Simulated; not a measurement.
Reactions of C2H4AlCl, SMILES `C=[CH][AlH][Cl]`.

Program: an electronic-structure code. Geometries: PBE0-D4/def2-TZVP. ΔE: electronic, gas phase. CCSD(T)/CBS is the MP2 limit (def2-TZVPP, def2-QZVPP) plus CCSD(T) − MP2 in def2-TZVPP, frozen cores. This one scheme is used for every species, atoms too. Functionals use def2-TZVPP. B3LYP here is the variant with VWN-RPA as its local correlation; programs differ in this. No spin–orbit coupling; open shells (•) take unrestricted orbitals. Spin–orbit coupling would lower the free atoms: a little for Al, C, Cl. One conformer a species, not always the lowest.

```
                                                                  reaction  CCSD(T)/CBS(def2) (kcal/mol)
                          `C=[CH][AlH][Cl]` + H–F → `C=[CH][AlH][F]` + HCl                          -4.6
                             `C=[CH][AlH][Cl]` + H₂ → `C=[CH][AlH2]` + HCl                          37.2
                               `C=[CH][AlH][Cl]` → Al• + 2 C• + Cl• + 4 H•                         700.6
            `C=[CH][AlH][Cl]` + `C[SiH3]` → `C=[CH][AlH][CH2][SiH3]` + HCl                          38.1
                        `C=[CH][AlH][Cl]` + NH₃ → `C=[CH][AlH][NH2]` + HCl                          18.7
                         `C=[CH][AlH][Cl]` + H₂O → `[OH][AlH][Cl]` + `C=C`                             ?
                                    `C=[CH][AlH][Cl]` → `[AlH2]/[CH]=C/Cl`                             ?
                         `C=[CH][AlH][Cl]` + HCl → `[Cl][AlH][Cl]` + `C=C`                             ?
                         `C=[CH][AlH][Cl]` + `BN` → `BNC=C` + `[AlH2][Cl]`                          12.1
`C=[CH][AlH][Cl]` + `[SiH3]N[SiH3]` → `[SiH3][N]([SiH3])[AlH][Cl]` + `C=C`                         -23.6
```

(1) Fill in the missing values. (Best estimate.)

Largest T1 diagnostic: 0.018, for Al•.

## Answers

(1) The calculation gave: `C=[CH][AlH][Cl]` + H₂O → `[OH][AlH][Cl]` + `C=C`: -30.9 kcal/mol; `C=[CH][AlH][Cl]` → `[AlH2]/[CH]=C/Cl`: +52.1 kcal/mol; `C=[CH][AlH][Cl]` + HCl → `[Cl][AlH][Cl]` + `C=C`: -36.5 kcal/mol.

Wall-clock times of runs on species here (2 to 14 atoms): PBE0-D4/def2-TZVPP single point (20 runs), 0.05 to 9.5 s each on 2 to 4 threads, plus one NVIDIA H100 GPU for one of the runs; PBE0-D4/def2-TZVP vibrational analysis (19 runs), 0.15 s to 2.8 min each on 2 to 4 threads, plus one NVIDIA H100 GPU for one of the runs. They ran on various AMD EPYC and Arm Neoverse processors (where recorded). Some hosts and some GPUs were shared, and the program was a development build.
